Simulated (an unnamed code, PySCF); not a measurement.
Gas-phase reaction 2 R1 + R2 → P1, each structure at its B3LYP-D3(BJ)/def2-TZVP stationary point, reached from a drawn start (curvature not checked).
R1, H2O (SMILES O) (charge 0, multiplicity 1, Z-matrix in Å and degrees):
```
O
H 1 0.9627
H 1 0.9627 2 105.24
```
R2, SiF4 (SMILES F[Si](F)(F)F) (charge 0, multiplicity 1):
```xyz
5

F      1.536    -0.162     0.264
Si     0.000     0.000     0.000
F     -0.310     1.488    -0.383
F     -0.796    -0.383     1.295
F     -0.430    -0.943    -1.176
```
P1, F4H4O2Si (SMILES F[Si](F)(F)F.O.O) (charge 0, multiplicity 1):
```xyz
11

F     -0.6349    -2.1227     0.1624
Si    -1.5492    -0.8728    -0.0919
F     -1.1662     0.3167     0.8565
F     -3.0260    -1.2924     0.2469
F     -1.5191    -0.4338    -1.5982
O      1.2047    -0.1410    -0.7661
H      1.8221    -0.8707    -0.6425
H      1.3061     0.1489    -1.6796
O      1.5046     1.9759     1.2490
H      1.4086     1.2874     0.5751
H      0.6493     2.0042     1.6885
```

P less R. No zero-point or thermal terms. One arrangement of each flexible species, with no search for the lowest. No counterpoise correction.

Frozen-core correlation throughout. CBS: X⁻³ extrapolation of the correlation energy, Hartree–Fock from the larger set.

Codes used: unnamed code (Gaussian basis) for Hartree–Fock, density functionals and correlated methods; PySCF for the D3/D4 terms. All values are computed, each at the level named.

PBE/def2-TZVPPD gives -302.7 meV for the reaction energy.

Predict the shift from PBE, with its sign, for: PBE-D3(BJ)/def2-TZVPPD, r2SCAN/def2-TZVPPD, B3LYP/def2-TZVPPD, wB97M-V/def2-TZVPPD, B2PLYP/def2-TZVPPD, MP2/CBS(aug-cc-pV(T+d)Z, aug-cc-pV(Q+d)Z), MP2/CBS(aug-cc-pV(T+d)Z, aug-cc-pV(Q+d)Z) + ΔCCSD(T)/aug-cc-pV(D+d)Z.

PBE-D3(BJ)/def2-TZVPPD -79.6; r2SCAN/def2-TZVPPD -92.9; B3LYP/def2-TZVPPD 45.8; wB97M-V/def2-TZVPPD -91.2; B2PLYP/def2-TZVPPD -12.8; MP2/CBS(aug-cc-pV(T+d)Z, aug-cc-pV(Q+d)Z) -62.0; MP2/CBS(aug-cc-pV(T+d)Z, aug-cc-pV(Q+d)Z) + ΔCCSD(T)/aug-cc-pV(D+d)Z -87.0 meV. 1 of 7 lie above PBE; the widest gap is to r2SCAN/def2-TZVPPD.

The unnamed code is an electronic-structure program.
